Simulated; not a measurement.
Problem. Species: Db2+. Configuration: [Rn] 5f14 6d2 7s1 (the NIST ground configuration). All-electron calculation, scalar-relativistic Kohn-Sham, SCAN, spin-unpolarised, spherical densities, finite nucleus; meta-GGA in the generalised Kohn-Sham scheme; Fermi nuclear charge, rms radius 5.96 fm (estimated from 0.836 A^(1/3) + 0.57 fm). Program: a radial shooting solver on a logarithmic mesh with Libxc functionals. Some entries of the table are withheld. Estimate them.

orbital,occ.,eigenvalue (hartree),<r> (bohr)
1s,2,-5946.267,0.01105
2s,2,-1175.646,0.04632
2p,6,-921.3452,0.04520
3s,2,-310.1569,(1)
3p,6,-241.3836,0.1278
3d,10,-193.5711,0.1174
4s,2,-85.87186,0.2571
4p,6,-63.50206,0.2832
4d,10,-45.19400,0.2926
4f,14,-27.34118,0.2807
5s,2,-21.09830,0.5164
5p,6,-13.84642,0.5889
5d,10,-7.39792,0.6730
6s,2,(2),1.117
6p,6,-2.00306,1.416
5f,14,-1.51434,0.8961
7s,1,-0.76165,2.729
6d,2,-0.69576,2.131

Solution. 
(1) 3s <r> (bohr): 0.1202
(2) 6s eigenvalue (hartree): -3.69939

Cost: the calculation behind this took 0.23 s of wall time on one thread of Arm Neoverse N1. The host was shared, so the time is rough.
